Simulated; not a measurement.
Task: Name a neutral molecule of B, C, Cl, Si and H with HOMO–LUMO gap (PBE0/def2-TZVPP) between 6.50 and 6.80 eV and HOMO energy (PBE/def2-TZVPP) between -6.60 and -6.30 eV (PBE0-D4/def2-TZVP geometry).

Result: `CBC([SiH3])Cl` (6.58 eV, -6.57 eV); `B[SiH2]CCl` (6.79 eV, -6.55 eV). Other molecules can fit too; these were computed, each in one conformer that needn't be the lowest.

Wall time of a run on species here: PBE0-D4/def2-TZVP vibrational analysis, 2.9 min. It ran on 2 threads of Arm Neoverse V2. Shared host; development build.
